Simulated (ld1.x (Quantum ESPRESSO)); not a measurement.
# Before and after: TM potential for Po (Z = 84)

```
Element                 : polonium (Po)
Generator               : ld1.x (Quantum ESPRESSO) 7.5
Type                    : norm-conserving Troullier–Martins (Kleinman–Bylander form)
Functional              : BLYP
Relativity              : scalar-relativistic
Frozen core             : [Xe] 4f14 5d10
Valence charge          : 6
Reference configuration : 6s2 6p4
Partial waves           : 6s (bound): rc 1.45 bohr; 6p (bound): rc 2.10 bohr
Local potential         : all-electron potential smoothed inside 1.10 bohr (lloc = -1)
Core correction         : none
```

Change: local potential all-electron potential smoothed inside 2.18 bohr (lloc = -1).

Cutoffs: the cutoffs (Ry, on a coarse ladder) from which the occupation-weighted sum of valence levels, in a spherical-Bessel basis at the reference potential, stays within 10 and 1 mRy of its value at 400 Ry; they do not see the model core or the augmentation charge, which bear on the density cutoff. Errors are all-electron minus pseudo energies relative to the spin-unpolarised reference configuration.

Question: How do hardness, ghosts and transferability respond?

Answer: The potential gets neither clearly harder nor softer (55 Ry and 160 Ry → 60 Ry and 160 Ry); the bound ghosts move from d, p, s to d; the number of tests with a reliable result goes from 6 to 7; of the 6 tests that both files solve, the error grows in 2 and shrinks in 0 by more than 15 % and 0.3 meV (median size 28.9 → 30.7 meV). In the separable form a ghost depends on how the local part lies against the semilocal potential of the channel, so the choice of the local part can create or remove one.

| quantity | base | changed |
| --- | --- | --- |
| cutoff, loose | 55 Ry | 60 Ry |
| cutoff, tight | 160 Ry | 160 Ry |
| loose cutoff by channel (10 mRy a level) | s 40 Ry, p 18 Ry | s 40 Ry, p 10 Ry |
| bound ghosts | s, p, d | d |
| tests with a reliable result | 6 of 7 | 7 of 7 |
| error for 6s2 6p3, meV [ΔE 9.08 eV] | +9.5 | +12 |
| error for 6s2 6p2, meV [ΔE 25.99 eV] | +65 | +79 |
| error for 6s0 6p6, meV [ΔE 23.34 eV] | +233 | +238 |
| error for 6s1 6p5, meV [ΔE 11.50 eV] | +37 | +37 |
| error for 6s2 6p4.3, meV [ΔE -1.34 eV] | +1.4 | +1.5 |
| error for 6s1 6p4, meV [ΔE 21.25 eV] | +21 | +24 |

 A true bound ghost makes a file unfit for plane-wave use even where its test errors are small: the radial tests pick states by their node count and pass the ghost by.

Of two timed runs behind this, the shorter needed 4 s of wall time and the longer 4.5 s, on one thread (processor not recorded).
